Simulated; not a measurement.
`CS[SiH](F)F`. Charge 0, multiplicity 1.

Z-matrix (Å, degrees):
```
C
S 1 1.823
H 1 1.089 2 110.8
H 1 1.089 2 106.2 3 -118.5
H 1 1.089 2 110.8 3 123.0
Si 2 2.093 1 99.4 3 -61.3
F 6 1.589 2 111.4 1 -58.1
F 6 1.589 2 111.3 1 58.0
H 6 1.471 2 110.2 1 179.9
```

(1) What are the harmonic wavenumbers in cm⁻¹ at PBE0-D4/def2-TZVP (finite differences of forces, unscaled)? (Estimate.)

(2) Is this a minimum?

(3) Give the ideal-gas thermochemistry at 298.15 K and 1 bar (rigid rotor, harmonic oscillator; point group Cs, symmetry number 1).

(4) And at 400, 500, 600, 800 and 1000 K?

(5) Rotational constants (cm⁻¹)?

Answers

(1) Computed: 49, 106, 132, 228, 303, 387, 530, 718, 808, 822, 887, 940, 976, 993, 1351, 1470, 1477, 2297, 3076, 3173, 3175.

(2) Yes, all 21 modes are real.

(3) Zero-point energy 143.0 kJ/mol; H(298) − E = 163.8 kJ/mol; entropy 353.6 J/(mol·K), of which translation 167.9, rotation 113.7, vibration 72.0; G(298) − E = 58.3 kJ/mol. Modes under 100 cm⁻¹ are hindered rotations or soft bends, so the harmonic entropy is rough.

(4) 
```
T (K)  H − E (kJ/mol)  S (J/mol/K)  G − E (kJ/mol)
  400           174.9        385.7            20.7
  500           187.4        413.4           -19.3
  600           201.1        438.3           -61.9
  800           231.1        481.4          -154.0
 1000           263.8        517.8          -254.1
```

(5) 0.1521, 0.07174, 0.06819.

Wall-clock times of runs on this molecule (9 atoms): PBE0-D4/def2-TZVP relaxation, 33 s; PBE0-D4/def2-TZVP vibrational analysis, 1.9 min. They ran on 4 threads of AMD EPYC 7R43. The hosts were shared, so the times are rough. The program was a development build.
